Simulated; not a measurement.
Cost and result for the atomization energy of `CC([SiH3])BF` (13 atoms, 12 bonds).

Z-matrix (Å, degrees):
```
C
C 1 1.533
H 1 1.093 2 111.3
H 1 1.093 2 111.1 3 119.4
H 1 1.093 2 112.1 3 -120.3
Si 2 1.895 1 109.3 3 173.6
B 2 1.545 1 114.9 3 -66.0
H 2 1.098 1 111.7 3 59.6
H 6 1.487 2 108.4 1 -55.9
H 6 1.486 2 111.3 1 -176.4
H 6 1.488 2 110.2 1 62.6
F 7 1.329 2 120.2 1 154.9
H 7 1.202 2 123.3 1 -27.4
```

Total charge 0; spin multiplicity 1. Geometry: relaxed with PBE0-D4/def2-TZVP. It is one conformer, not always the lowest. Program: an electronic-structure code. All runs use 4 threads of a server CPU on a shared host. Times are those of one run each, without the atoms' runs, and a repeat can differ threefold. Electronic energies, without spin–orbit coupling; frozen cores. CCSD(T)/CBS adds CCSD(T) − MP2 in def2-TZVPP to the MP2 limit, and its time is that of the two runs behind it. T1 = 0.012. B3LYP takes the VWN-RPA correlation (the form of Gaussian; ORCA's B3LYP/G). HSE06 is the plane-wave form, built on full-range PBE exchange.

CCSD(T)/CBS is a level of theory with its own doubt, some kJ/mol a heavy atom from the limit and from the frozen cores, so smaller differences don't rank the functionals.

| level | functions | wall time | atomization (kJ/mol) | difference from CCSD(T)/CBS | per bond |
| --- | --- | --- | --- | --- | --- |
| BLYP-D4/def2-TZVPP | 278 | 2.2 s | 4808.7 | -23.0 | -1.9 |
| revPBE-D4/def2-TZVPP | 278 | 2.2 s | 4787.8 | -43.9 | -3.7 |
| PBE-D4/def2-TZVPP (with forces) | 278 | 2.4 s | 4884.6 | 52.9 | 4.4 |
| BHLYP-D4/def2-TZVPP | 278 | 2.6 s | 4753.8 | -77.9 | -6.5 |
| PBE0-D4/def2-TZVPP | 278 | 3.2 s | 4839.6 | 7.9 | 0.7 |
| CCSD(T)/def2-SVP | 114 | 3.8 s | 4630.1 | -201.6 | -16.8 |
| HSE06-D4/def2-TZVPP | 278 | 3.9 s | 4842.2 | 10.5 | 0.9 |
| B3LYP-D4/def2-TZVPP (with forces) | 278 | 4.5 s | 4841.6 | 9.9 | 0.8 |
| B2PLYP/def2-TZVPP | 278 | 6 s | 4793.6 | -38.1 | -3.2 |
| ωB97M-V/def2-TZVPP (with forces) | 278 | 8.5 s | 4853.7 | 22.0 | 1.8 |
| MP2/def2-QZVPP | 538 | 27 s | 4842.4 | 10.7 | 0.9 |
| CCSD(T)/def2-TZVPP | 278 | 86 s | 4730.8 | -100.9 | -8.4 |
| CCSD(T)/CBS(def2) | – | 110 s | 4831.7 | 0.0 | 0.0 |

From PBE to PBE0 (25 % exact exchange), in def2-TZVPP and without D4, the atomization energy moves by −41.1 kJ/mol: exact exchange takes away binding that semilocal exchange gives to molecules. The D4 term adds +40.4 kJ/mol with B3LYP and +21.2 kJ/mol with PBE0; it sums over pairs of atoms, weighted by their polarisabilities, and B3LYP, whose exchange is more repulsive, gets the larger term. At CCSD(T), def2-SVP lies −201.7 kJ/mol from the extrapolated value and def2-TZVPP −100.9 kJ/mol: correlation converges slowly with the basis, and small sets miss more of it in the bonded molecule than in its fragments.

Hardware used for the timed runs behind this: 2 to 4 threads of Intel Xeon 6975P-C (where recorded). Some machines were shared, and the program was a development build.
